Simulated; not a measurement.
`C[B](C)[ZnH]` + H₂O → `CB(C)O` + `[ZnH2]` at 600 K and 1 bar (formal hydrolysis of a B–Zn bond).

Isolated molecules relaxed with PBE0-D4/def2-TZVP; ΔE leaves out vibrations. CCSD(T)/CBS is the MP2 limit (def2-TZVPP, def2-QZVPP) plus CCSD(T) − MP2 in def2-TZVPP, frozen cores. This one scheme is used for every species. Scalar relativity is left out up to krypton. Each species was taken in one conformer, which may not be the lowest.

```tsv
species	CCSD(T)/CBS energy (Eh)	H − E (kJ/mol)	S (J/(mol·K))
`C[B](C)[ZnH]`	-1883.46486	277.1	452.5
H₂O	-76.37941	76.8	212.8
`CB(C)O`	-180.36349	297.2	399.6
`[ZnH2]`	-1779.54550	52.6	230.0
```

H − E and S are ideal-gas, rigid-rotor, harmonic terms from PBE0-D4/def2-TZVP, for one conformer and one mirror image of each species. 1 Eh = 2625.50 kJ/mol, R = 8.31446 J/(mol·K).

Question: By hand: ΔE, ΔH, ΔS and ΔG.

Answer: ΔE = (-180.36349) + (-1779.54550) − (-1883.46486) − (-76.37941) = -0.06472 Eh = -169.9 kJ/mol. Δ(H − E) = 297.2 + 52.6 − 277.1 − 76.8 = -4.1, so ΔH = -174.0 kJ/mol. ΔS = 399.6 + 230.0 − 452.5 − 212.8 = -35.7 J/(mol·K). ΔG = -174.0 − 600 × (-35.7)/1000 = -152.6 kJ/mol.

Question: By hand: the equilibrium constant, and the temperature at which ΔG would vanish if ΔH and ΔS stayed fixed.

Answer: log₁₀ K = −ΔG/(RT ln 10) = 13.3. ΔG = 0 at ΔH/ΔS = 4874 K, far beyond where these terms or the molecules hold.

ΔH outweighs TΔS. A doubt of 5 kJ/mol in ΔE shifts log₁₀ K by 0.4 here. Other conformers and mirror images would add mixing entropy, several J/(mol·K) or more a flexible species. Modes under 60 cm⁻¹, often nearly free rotors, make the harmonic entropy too high. These are equilibria of isolated gas molecules and say nothing of rates. Largest T1 diagnostic: 0.016 (customary marks: 0.02 for closed shells, 0.045 for open ones).

Wall-clock times of runs on species here (3 to 11 atoms): CCSD(T)/def2-QZVPP single point, 1.4 s on 2 threads; PBE0-D4/def2-TZVPP single point (4 runs), 0.2 to 3.4 s each on 2 to 4 threads; PBE0-D4/def2-TZVP relaxation (4 runs), 0.8 to 38 s each on 2 to 4 threads; MP2/def2-QZVPP single point, 32 s on 2 threads; CCSD(T)/def2-TZVPP single point (2 runs), 0.3 to 80 s each on 2 threads; PBE0-D4/def2-TZVP vibrational analysis (4 runs), 0.8 s to 3.3 min each on 2 to 4 threads. The processor was Arm Neoverse V2 (where recorded). Some hosts were shared, and the program was a development build.
